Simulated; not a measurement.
Candidate structures and what became of them. FH4OSi2 (charge -1). Multiplicity 1 throughout.

Method: PBE0-D3(BJ)/def2-TZVPD, restricted as run.

```
                 start  first stationary point  final structure  point group  ΔE (kcal/mol)
-  -------------------  ----------------------  ---------------  -----------  -------------
A       O[SiH2][SiH-]F                 minimum       same bonds           C1           20.9
B  [O-][Si@H](F)[SiH3]                 minimum       same bonds           C1            0.0
C      O[Si-](F)[SiH3]                 minimum       same bonds           C1           19.1
D       O[SiH-][SiH2]F                 minimum       same bonds           C1           22.5
E       F[SiH-]O[SiH3]                 minimum       same bonds           C1            2.3
F    [O-][SiH2][SiH2]F                 minimum       same bonds           C1           11.5
```

ΔE is the electronic energy of the final structure above the lowest one found. Bonds are judged by distance (1.2 times the sum of covalent radii, 1.32 for bridging hydrogen, 1.5 where pieces are held stiffly; atoms across a flat four-ring of two O, N, S or halogen bridges, and doubly bridged s-block atoms, are not joined). An optimiser finds the nearest stationary point, so a lower structure may exist. Each isomer stands in the conformation that its start led to.
